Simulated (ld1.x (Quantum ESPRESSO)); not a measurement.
**Gd (Z = 64) PAW: all-electron and pseudo phase curves**

| Item | Value |
| --- | --- |
| Element | Gd (Z = 64) |
| Generator | ld1.x (Quantum ESPRESSO) 7.5 |
| Type | PAW |
| Functional | PBEsol |
| Relativity | scalar-relativistic |
| Frozen core | [Kr] 4d10 4f7 |
| Valence charge | 11 |
| Reference configuration | 5s2 5p6 5d1 6s2 6p0 |
| Partial waves | 5s (bound): rcut 1.70, rcutus 1.85 bohr; 6s (bound): rcut 1.70, rcutus 1.85 bohr; 5p (bound): rcut 2.35, rcutus 3.05 bohr; 6p (bound, empty): rcut 2.35, rcutus 3.05 bohr; 5d (bound): rcut 1.95, rcutus 2.55 bohr; 5d channel at 0.15 Ry: rcut 1.95, rcutus 2.55 bohr |
| Local potential | all-electron potential smoothed inside 1.75 bohr (lloc = -1) |
| Core correction | Bessel-smoothed model core, default radius (core density twice the valence density) |
| Augmentation charge | BESSEL, radius 1.55 bohr |

The phase is arctan(r·u′/u) with u = r·R(r), unwrapped; energies in Ry, scanned from -6 to 5 Ry. A pole is an energy at which the radial function vanishes at the test radius. The pseudo phase is shifted by a multiple of π to meet the all-electron one at the reference energy, and phase errors are pseudo minus all-electron; the curves can meet again beyond the range given. Levels narrower than the energy grid can be missing from the lists of poles.

Problem. For each channel, where are the poles, and over which energies does the pseudopotential scatter like the atom?

Solution.

```tsv
channel	radius (bohr)	reference energy (Ry)	poles, all-electron	poles, pseudo	unbroken range about the reference energy with phases within 0.05 rad	phase error 1 Ry above the reference energy (rad)
s	3.31	-0.30	-3.64, 1.37	-3.64, 1.36, 4.85	below 3.0	-0.001
p	3.31	-0.10	-1.95, 2.42	-1.94, 1.64	-1.1 to 0.2	-0.166
d	3.31	-0.19	0.26, 4.35	0.26, 4.03	below 1.9	-0.000
```

The ghost test of this file was not conclusive. Its overlap operator is not positive definite in a basis up to 400 Ry (lowest eigenvalue p -0.55), so the file is unfit for use: the generalised eigenproblem breaks down once the basis is large enough, and its test numbers describe a broken file.

Phases in the s channel:

```tsv
E (Ry)	all-electron	pseudo
-6.00	1.438	1.438
-5.48	1.431	1.431
-4.96	1.422	1.422
-4.44	1.410	1.410
-3.92	1.386	1.386
-3.40	-1.738	-1.738
-2.88	-1.769	-1.769
-2.36	-1.801	-1.801
-1.84	-1.847	-1.847
-1.32	-1.932	-1.932
-0.80	-2.144	-2.144
-0.28	-3.108	-3.108
0.24	-4.324	-4.325
0.76	-4.592	-4.593
1.28	-4.699	-4.701
1.80	-4.768	-4.771
2.32	-4.832	-4.840
2.84	-4.914	-4.942
3.36	-5.073	-5.234
3.88	-5.659	-7.087
4.40	-7.181	-7.700
4.92	-7.580	-7.874
```

The calculation behind this needed 3.9 s of wall time on one thread (processor not recorded).
